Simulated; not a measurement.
Starting geometry of a relaxation: FeCl2 (intended: SMILES [Cl][Fe][Cl]), every atom displaced at random, sigma 0.10 A.

```xyz
3

Fe     0.3421    -0.4028     0.3585
Cl     0.9912     0.4590    -1.4068
Cl    -1.3333    -0.0562     1.0483
```
Charge 0, spin multiplicity 5.

The numbers are results of CAM-B3LYP/def2-TZVP, unrestricted, not measurements.

After 9 energy evaluations the energy has fallen by 147.3 kJ/mol and the intended bonds are there. The end point (D∞h): minimum.

Final geometry:
Distances (Å): Fe1–Cl2 2.136, Fe1–Cl3 2.136; angles (°): Cl2–Fe1–Cl3 180.0.

At the end point <S²> = 6.01. The multiplicity was held at 5; other spin states were not compared, and one may lie lower. Bonds are judged by distance (1.2 times the sum of covalent radii, 1.32 for bridging hydrogen, 1.5 where pieces are held stiffly; atoms across a flat four-ring of two O, N, S or halogen bridges, and doubly bridged s-block atoms, are not joined).
